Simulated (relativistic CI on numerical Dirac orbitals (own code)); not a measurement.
# Sensitivity of the levels of Lr XIII to α and to the nuclear radius

Method of calculation: Dirac-Coulomb-Breit CI, orbitals from a KLI potential per configuration, derivatives by finite differences, unscaled Slater integrals, QED left out (own radial code, finite nucleus).

Configuration list (outside the closed core [Xe] 4f14 5d10 6p6): 5f5 6s2, 5f4 6s2 7s, 5f3 6s2 7s2, 5f4 6s 7s2, 5f5 7s2. Levels of other configurations are missing.

With x = (α/α₀)² − 1 an excitation energy changes as ω = ω₀ + qx; K = 2q/ω₀ is the relative enhancement. Terms are leading LS components, so labels can repeat. The field-shift factor is F = δν/δ⟨r²⟩ for the transition from the lowest level.

Lowest level 5f5 6s2 6H°_5/2.

| Level | ω₀ (cm⁻¹) | q (cm⁻¹) | F (GHz/fm²) |
| --- | --- | --- | --- |
| 5f5 6s2 6H°_7/2 | 16049.8 | 21900 | 8.56 |
| 5f5 6s2 6H°_5/2 | 22004.1 | 17800 | 8.16 |
| 5f5 6s2 6F°_3/2 | 23782.4 | 19840 | 9 |
| 5f5 6s2 6F°_1/2 | 26502.8 | 23730 | 10.5 |
| 5f5 6s2 6H°_9/2 | 27150.7 | 30780 | 12.6 |
| 5f5 6s2 6H°_11/2 | 33894.6 | 30350 | 13.4 |
| 5f5 6s2 6F°_7/2 | 34644.8 | 30150 | 13.5 |
| 5f5 6s2 4M°_15/2 | 35021.6 | 17870 | 9.98 |
| 5f5 6s2 6H°_13/2 | 37744.8 | 26860 | 12.9 |
| 5f5 6s2 6F°_9/2 | 43062.6 | 31250 | 14.9 |
| 5f5 6s2 6F°_5/2 | 46404.1 | 37380 | 17.2 |
| 5f5 6s2 6F°_11/2 | 49821.0 | 33800 | 16.5 |
| 5f5 6s2 6H°_15/2 | 51058.2 | 42950 | 19.4 |
| 5f5 6s2 4I°_9/2 | 51214.9 | 34060 | 16.9 |
| 5f5 6s2 4F°_3/2 | 51515.9 | 39910 | 18.6 |
| 5f5 6s2 4P°_5/2 | 52386.3 | 29970 | 15.8 |
| 5f5 6s2 4L°_13/2 | 53348.9 | 40710 | 19.1 |
| 5f5 6s2 4K°_11/2 | 53476.8 | 38460 | 18.4 |
| 5f5 6s2 2P°_1/2 | 57960.0 | 33420 | 17.6 |
| 5f5 6s2 4G°_7/2 | 58679.2 | 42150 | 20.2 |
| 5f5 6s2 4M°_17/2 | 58978.2 | 39230 | 19.4 |
| 5f5 6s2 6P°_3/2 | 59946.5 | 28930 | 16.4 |
| 5f5 6s2 2G°_7/2 | 63722.5 | 30280 | 17.4 |

At this charge energies of transitions that change n are usually good to better than 1 %, and those within a shell (Δn = 0) to a few per cent. Terms inside the open d or f shell come out 10 to 20 % too wide with unscaled integrals. Levels and lines within the n = 5 or 6 shells can be off by up to 10 % or somewhat more, and those that change n by about 2 %, since core polarisation is missing.

Task: Which transition from the lowest level has the largest |K|?

Result: 5f5 6s2 6H°_7/2 at 16049.8 cm⁻¹, K = 2.73.
